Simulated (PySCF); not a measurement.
Order these species by their calculated properties.

Species are written as SMILES; each is one conformer at its optimised geometry, gas phase, non-relativistic unless stated. Electronic properties by PySCF.

Dipoles, sizes and rotational constants follow the conformer. The torsions of the flexible species, by atom-mapped SMILES:
- `[CH3:1][CH:2]([CH3:3])[CH2:4][O:5][SiH3:6]`: C1–C2–C4–O5 -173°, C2–C4–O5–Si6 -179°
- `[CH2:1][CH2:2][C:3](=[O:4])[CH2:5][CH3:6]`: C1–C2–C3–O4 -91°, C2–C3–C5–C6 89°
- `[O:1]=[C:2]([OH:3])[C:4]1=[CH:5][O:6][CH:7][CH+:8]1`: O1–C2–C4–C5 180°, H–O3–C2–O1 0°
- `[O:1]=[S:2](=[O:3])([O-:4])[c:5]1[cH:6][c:7](=[S:8])[cH:9][cH:10][o:11]1`: O1–S2–C5–C6 120°
- `[CH3:1][CH2:2][CH2:3][PH:4][CH2:5][CH2:6][C:7]#[N:8]`: C1–C2–C3–P4 58°, C2–C3–P4–C5 75°, C3–P4–C5–C6 163°, P4–C5–C6–C7 179°
- `[CH2:1]=[CH:2][CH2:3]/[C:4](=[CH:5]\[CH2:6][CH3:7])[C:8]([CH3:9])=[O:10]`: C1–C2–C3–C4 124°, C2–C3–C4–C5 -74°, C4–C5–C6–C7 -162°, C3–C4–C8–C9 -171°

The conformers of `[SiH3]N[C@H]1CCN([SiH3])C1`, `C=C(Cl)[Si@@H]1C[Si@H](C)[SiH2]O1`, `C[C@@]12C=C[C@@](CO)(CC1)C2`, `C[C@H](O)C(=O)OCCC(F)(F)F` and `CCN1[SiH2]CN[Si@H]1C` aren't listed.

Task: Rank by smallest rotational constant, highest first (GFN2-xTB).
A. `CCCPCCC#N`
B. `C(C(CC)=O)[CH2]` [radical]
C. `O=C(O)C1=CO[CH][CH+]1` [radical]
D. `O=S(=O)([O-])c1cc(=S)cco1`
E. `CC(CO[SiH3])C`

Result: B (2.211 GHz), C (1.207 GHz), E (1.108 GHz), A (0.614 GHz), D (0.436 GHz).

Task: By how much do the two ends of that ranking differ?

Result: By 1.775 GHz, between `[CH2]CC(=O)CC` [doublet state] and `O=S(=O)([O-])c1cc(=S)cco1`.

Task: Rank by HOMO–LUMO gap, lowest first (PBE0/pcSseg-1 at GFN2-xTB geometries).
A. `C[C@@]12CC[C@@](C=C2)(CO)C1`
B. `C[C@H](O)C(=O)OCCC(F)(F)F`
C. `C=C(Cl)[Si@@H]1C[Si@H](C)[SiH2]O1`
D. `[SiH3]N[C@H]1CCN([SiH3])C1`
E. `C=CC/C(=C\CC)C(C)=O`

Result: E (5.66 eV), D (6.65 eV), C (6.98 eV), A (7.34 eV), B (7.84 eV).

Task: By how much do the two ends of that ranking differ?

Result: By 2.18 eV, between `C[C@H](O)C(=O)OCCC(F)(F)F` and `C=CC/C(=C\CC)C(C)=O`.

Task: Rank by HOMO energy, lowest first (PBE0/pcSseg-1 at GFN2-xTB geometries).
A. `[SiH3]N[C@H]1CCN([SiH3])C1`
B. `CC(C)CO[SiH3]`
C. `CCN1[SiH2]CN[Si@H]1C`
D. `C1[C@@]2(C=C[C@@](C2)(C1)C)CO`

Result: B (-8.02 eV), D (-7.05 eV), C (-6.43 eV), A (-6.25 eV).

Task: By how much do the two ends of that ranking differ?

Result: By 1.77 eV, between `[SiH3]N[C@H]1CCN([SiH3])C1` and `CC(C)CO[SiH3]`.

Timing: 11 timed runs behind this (inputs of 12 to 24 atoms) took 41 s to 2.8 min of wall time each (median 76 s), on one thread of various AMD EPYC, Arm Neoverse and Intel Xeon processors (where recorded). Some hosts were shared, so the times are rough.
